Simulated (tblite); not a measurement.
Method: GFN2-xTB as coded in tblite; computed harmonic values from a numerical Hessian at the method's own geometry, unscaled. The method is semi-empirical: single wavenumbers can be off by several per cent or more. Modes of hydrogen on silicon can be 10 to 20 % off. One conformer each. Thermal functions are those of the rigid rotor and harmonic oscillator, without mixing of conformers.

**Question.** Order these by their ideal-gas entropy at 298.15 K and 1 bar, highest first (J/(mol K)).
A. `CSc1ccnc(Cl)p1`
B. `C[Si](C#N)(C#N)C[SiH3]`
C. `N#CC([SiH2]C)(C#N)[SiH3]`
D. `CCC[C@@H](F)[SiH2]O`

**Answer.** B (469.3), C (447.4), D (417.3), A (409.7).

| SMILES | atoms | mass (u) | symmetry number | modes under 300 cm⁻¹ | ZPE (kJ/mol) | S translation (J/(mol K)) | S rotation | S vibration | S | Cp |
| --- | --- | --- | --- | --- | --- | --- | --- | --- | --- | --- |
| C[Si](C#N)(C#N)C[SiH3] | 16 | 140.02 | 1 | 10 | 274.9 | 170.5 | 125.5 | 173.3 | 469.3 | 182.7 |
| C[SiH2]C([SiH3])(C#N)C#N | 16 | 140.02 | 1 | 9 | 265.6 | 170.5 | 123.5 | 153.4 | 447.4 | 183.0 |
| CCC[C@@H](F)[SiH2]O | 18 | 122.06 | 1 | 8 | 375.1 | 168.8 | 120.9 | 127.6 | 417.3 | 157.5 |
| CSc1ccnc(Cl)p1 | 14 | 176.96 | 1 | 7 | 232.1 | 173.4 | 127.8 | 108.5 | 409.7 | 149.6 |

Entropies and Cp are for 298.15 K and 1 bar.

Time and hardware: 4 timed runs behind this (GFN2-xTB harmonic vibrations; inputs of 14 to 18 atoms) took 0.63 to 0.97 s of wall time each, on one thread of Arm Neoverse N1 or Arm Neoverse V1. The hosts were shared, so the times are rough.
